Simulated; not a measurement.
The same ligand exchange along the group O, S, Se.

Isolated molecules relaxed with PBE0-D4/def2-TZVP; ΔE leaves out vibrations. CCSD(T)/CBS is the MP2 limit (def2-TZVPP, def2-QZVPP) plus CCSD(T) − MP2 in def2-TZVPP, frozen cores. This one scheme is used for every species. DFT in def2-TZVPP. For Se outer-core shells are correlated without core-valence functions, which leaves a few kJ/mol of doubt a bond. Scalar relativity is left out up to krypton. One conformer a species, not always the lowest.

| reaction | ωB97M-V (kJ/mol) | r2SCAN-D4 (kJ/mol) |
| --- | --- | --- |
| `COB(F)Cl` + `CC(C)N` → `CC(C)NB(F)Cl` + CH₃OH | 10 | 12 |
| `CSB(F)Cl` + `CC(C)N` → `CC(C)NB(F)Cl` + CH₃SH | -58 | -51 |
| `C[Se]B(F)Cl` + `CC(C)N` → `CC(C)NB(F)Cl` + `C[SeH]` | -67 | -61 |

(1) Give the CCSD(T)/CBS values in the same order. (An estimate is asked.)

Largest T1 diagnostic: 0.012, for `CSB(F)Cl`.

## Answers

(1) Computed: 9, -56, -61 kJ/mol.

Wall times of runs on species here: PBE0-D4/def2-TZVP vibrational analysis (7 runs), 7.5 s to 3.5 min each. They ran on 2 to 4 threads of various Arm Neoverse and Intel Xeon processors (where recorded). Some shared hosts; development build.
